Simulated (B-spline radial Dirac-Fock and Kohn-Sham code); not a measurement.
**X-ray lines that fill the 2s vacancy in Th⁴⁺**

System: thorium as Th⁴⁺ in the configuration 1s2 2s2 2p6 3s2 3p6 3d10 4s2 4p6 4d10 4f14 5s2 5p6 5d10 6s2 6p6, inside a Watson sphere of charge -4 and radius 2.2 Å (a model of the Madelung potential; inside it an electron's potential energy is raised by 26.2 eV).

Input file task.json (cfg lists n, l and occupation; rrms is the nuclear radius in fm):

```json
{"items": [{
  "Z": 90,
  "q": 4,
  "cfg": [[1, 0, 2], [2, 0, 2], [2, 1, 6], [3, 0, 2], [3, 1, 6], [3, 2, 10], [4, 0, 2], [4, 1, 6], [4, 2, 10], [4, 3, 14], [5, 0, 2], [5, 1, 6], [5, 2, 10], [6, 0, 2], [6, 1, 6]],
  "A": 232,
  "rrms": 5.7848,
  "watson": [-4, 2.2],
  "do": ["binding", "quiet", "decay"],
  "holes": ["K", "L1", "L2", "L3", "M1", "M2", "M3", "M4", "M5", "N1", "N2", "N3", "N4", "N5", "N6", "N7"]
}]}
```

Launch: `python xray_run.py task.json out`

These are calculated numbers from a B-spline atomic structure program; the model is a relativistic independent-particle model: LDA orbitals of the hole state, radiative multipoles to third order, Auger rates from the Coulomb interaction with a continuum orbital, Dirac-Fock energies.

| line | multipole | energy (eV) | width (meV) | share (%) |
| --- | --- | --- | --- | --- |
| L1-L2 | E1 | 785.0 | 0.280 | 0.0127 |
| L1-L3 | E1 | 4177.6 | 107 | 4.88 |
| Lβ4 (L1-M2) | E1 | 15640.0 | 758 | 34.5 |
| Lβ3 (L1-M3) | E1 | 16424.1 | 699 | 31.8 |
| L1-M4 | E2 | 16984.7 | 33.5 | 1.53 |
| L1-M5 | E2 | 17143.4 | 50.0 | 2.28 |
| Lγ2 (L1-N2) | E1 | 19300.3 | 203 | 9.21 |
| Lγ3 (L1-N3) | E1 | 19504.2 | 211 | 9.61 |
| L1-N4 | E2 | 19759.0 | 5.46 | 0.249 |
| L1-N5 | E2 | 19796.7 | 8.76 | 0.399 |
| L1-O2 | E1 | 20242.5 | 48.3 | 2.20 |
| Lγ4 (L1-O3) | E1 | 20288.9 | 51.2 | 2.33 |
| L1-O4 | E2 | 20384.1 | 0.968 | 0.0441 |
| L1-O5 | E2 | 20391.0 | 1.57 | 0.0715 |
| L1-P2 | E1 | 20455.5 | 9.60 | 0.437 |
| L1-P3 | E1 | 20464.3 | 10.1 | 0.461 |

The listed lines hold 100.0 % of the radiative rate. The radiative width is 2.20 eV in the length form and 2.21 eV in the velocity form; the two differ because the transition energies are not eigenvalue differences of the potential that gave the orbitals.
